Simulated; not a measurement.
Fractional charge and spin in the 6s shell of francium: the spin-up occupation runs from 0 to 1 and the spin-down occupation from 0 to 1; the fullest corner is Fr+, [Xe] 4f14 5d10 6p6 6s(up 1, down 1). Method: scalar-relativistic Kohn-Sham, PBE, spin-polarised, spherical densities, finite nucleus; Fermi nuclear charge, rms radius of each element as measured or else 0.836 A^(1/3) + 0.57 fm; computed with a radial shooting solver on a logarithmic mesh with Libxc functionals. Energy (eV) above the fullest corner. The planes named below are the two flat planes that join the four corners, with an edge along up + down = one added electron.

| down \ up | 0 | 0.25 | 0.5 | 0.75 | 1 |
|---|---|---|---|---|---|
| 0 | 89.797 | 76.021 | 62.964 | 50.617 | 38.973 |
| 0.25 | 76.021 | 63.016 | 50.721 | 39.126 | 28.223 |
| 0.5 | 62.964 | 50.721 | 39.176 | 28.323 | 18.151 |
| 0.75 | 50.617 | 39.126 | 28.323 | 18.200 | 8.747 |
| 1 | 38.973 | 28.223 | 18.151 | 8.747 | 0.000 |

Corners above the fullest one (they belong to Fr2+ and the next ion): (up 1, down 0) 38.973 eV, (up 0, down 1) 38.973 eV, (up 0, down 0) 89.797 eV. With half an added electron in each spin the energy lies 0.203 eV from the planes, and with half an added electron in spin up alone -1.421 eV. The planes are only a guide here: the flat-plane condition holds for ground states with one frontier orbital, while this shell lies below other occupied shells, so the corners above the fullest one are inner-hole states and not the ground states of those ions.

Cost: 15 timed runs behind this took 0.32 to 0.36 s of wall time each (median 0.33 s), on one thread (processor not recorded).
